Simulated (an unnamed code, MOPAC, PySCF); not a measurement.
Dimer: NH3 (SMILES N) (first 4 atoms) with CHF3 (SMILES FC(F)F); geometry from B3LYP-D3(BJ)/def2-TZVP.
(charge 0, multiplicity 1):
```xyz
9

N     -0.07332    -0.09998     0.02945
H      0.71955    -0.60630    -0.34933
H     -0.91135    -0.58100    -0.27843
H     -0.07790     0.81735    -0.40295
F      1.28536     0.47926     3.79075
C      0.06228     0.10192     3.37484
F     -0.82741     0.99873     3.83906
F     -0.21737    -1.08793     3.93821
H      0.02154     0.03819     2.28541
```

Monomers are frozen at their geometry in the pair; levels with a basis set take the counterpoise correction. Rows marked so take none.

Cores are frozen in the correlated methods. CBS(a, b) extrapolates the correlation energy as X⁻³ and adds the Hartree–Fock energy of set b. Rows in 6-31G*, STO-3G carry no dispersion term and start afresh at each structure (6-31G* with six Cartesian d functions). MP2/6-31G* freezes PySCF's default core. The state that PM3, PM6 reach isn't checked.

Run with the unnamed code (Gaussian basis) for Hartree–Fock, density functionals and correlated methods; MOPAC for PM3, PM6 (differences of heats of formation); PySCF for 6-31G* rows, STO-3G rows, the dispersion terms. Each number belongs to the level named beside it.

Other levels give for the interaction energy: PBE/def2-TZVPPD -16.9; B3LYP/def2-TZVPPD -15.7; B3LYP-D3(BJ)/def2-TZVPPD -19.2; wB97M-V/def2-TZVPPD -18.4; MP2/CBS(aug-cc-pVDZ, aug-cc-pVTZ) + ΔCCSD(T)/aug-cc-pVDZ -18.4 kJ/mol.

Common cheap choices:

```tsv
level	interaction energy (kJ/mol)	less -18.4 (MP2/CBS(aug-cc-pVDZ, aug-cc-pVTZ) + ΔCCSD(T)/aug-cc-pVDZ)
PM3	-9.4	9.0
PM6	-17.5	0.9
HF/STO-3G (no counterpoise)	-13.8	4.6
HF/6-31G*	-18.1	0.3
BP86/6-31G* (no counterpoise)	-20.0	-1.6
B3LYP/6-31G* (no counterpoise)	-22.0	-3.6
MP2/6-31G*	-18.4	0.0
MP2/6-31G* (no counterpoise)	-23.8	-5.4
```

The unnamed code is a first-principles code.
